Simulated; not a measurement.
All-electron atom: Ho in [Kr] 4d10 4f11 5s1.5 5p6 6s2 5d0.5 (fractional occupations, a model configuration).

Method: scalar-relativistic Kohn-Sham, PBE, spin-unpolarised, spherical densities, point nucleus; computed with a radial shooting solver on a logarithmic mesh with Libxc functionals.

Energy parts (Ry):
total: -25230.8606
kinetic: 27289.8761
electron-nucleus: -61826.7195
Hartree: 9846.2577
exchange-correlation: -540.2748

Orbitals (lengths in bohr, moments of r in powers of bohr):
orbital  occ.  eigenvalue (Ry)   <1/r>
1s          2        -4079.427   76.07
2s          2        -682.4738   17.69
2p          6        -604.5769   16.38
3s          2        -152.5368   6.518
3p          6        -128.7370   6.098
3d         10        -98.56286   5.782
4s          2        -30.25388   2.749
4p          6        -22.42555   2.517
4d         10        -11.85546   2.221
4f         11         -0.38150   1.609
5s        1.5         -3.84231   1.042
5p          6         -2.02228  0.8662
5d        0.5         -0.12423  0.4397
6s          2         -0.30279  0.3191

The highest occupied level is 5d at -1.690 eV. The density falls to 0.001 e/bohr^3 at r = 5.16 bohr.

The run behind this took 0.2 s of wall time on one thread (processor not recorded).
